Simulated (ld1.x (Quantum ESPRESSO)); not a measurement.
LDA (PZ) RRKJ dataset for Mn (Z = 25), non-relativistic all-electron reference.

ld1.x (Quantum ESPRESSO) 7.5 input, shortened:

```
&input
   title='Mn', zed=25., rel=0, dft='PZ', iswitch=3,
   config='[Ar] 3d5 4s2 4p0'
 /
 &inputp
   pseudotype=2, tm=.false., rho0=0.001, lloc=2,
   nlcc=.true., rcore=0.45
 /
3
3S  1  0   2.00   0.00  0.75  0.75  0.0
3P  2  1   6.00   0.00  1.10  1.10  0.0
3D  3  2   5.00   0.00  1.60  1.60  0.0
 &test
   configts(1)='3s2 3p6 3d5 4s2 4p0'
 /
```

Occupied shells without a wave of their own: 4s. They enter only through the test configuration that unscreens the potential, and ld1.x also counts them in the model core charge.

All-electron outer shells of the reference configuration (LDA (PZ), non-relativistic, ld1.x):

```json
{"shell": "2p", "level (eV)": "-627.68", "outermost node (bohr)": "–", "outermost maximum (bohr)": "0.19"}
{"shell": "3s", "level (eV)": "-83.71", "outermost node (bohr)": "0.35", "outermost maximum (bohr)": "0.75"}
{"shell": "3p", "level (eV)": "-54.18", "outermost node (bohr)": "0.31", "outermost maximum (bohr)": "0.75"}
{"shell": "3d", "level (eV)": "-7.25", "outermost node (bohr)": "–", "outermost maximum (bohr)": "0.75"}
{"shell": "4s", "level (eV)": "-5.21", "outermost node (bohr)": "1.07", "outermost maximum (bohr)": "2.51"}
{"shell": "4p", "level (eV)": "-1.50", "outermost node (bohr)": "1.16", "outermost maximum (bohr)": "3.38"}
```

Problem. Estimate the cutoffs (Ry, on a coarse ladder) from which the occupation-weighted sum of valence levels, in a spherical-Bessel basis at the reference potential, stays within 10 and 1 mRy of its value at 400 Ry.

Solution. 120 Ry and 300 Ry.

Problem. Does the potential have ghost states?

Solution. No extra level below or beside the all-electron valence levels (s, p, d, f tested).

Problem. Which valence shell sets the plane-wave cutoff?

Solution. 3s: its level needs 230 Ry to come within 1 mRy, against 100 Ry for 4s.

No test is counted, since the test run did not reproduce the reference configuration.

ld1.x takes every shell without a wave as core, so the model core holds the 4s electrons as well and exchange and correlation see them twice. This cancels in the reference configuration, but the file is broken for other ones, and its errors say nothing about a proper core correction.

Time and hardware: the run behind this took 3.9 s on one thread (processor not recorded).
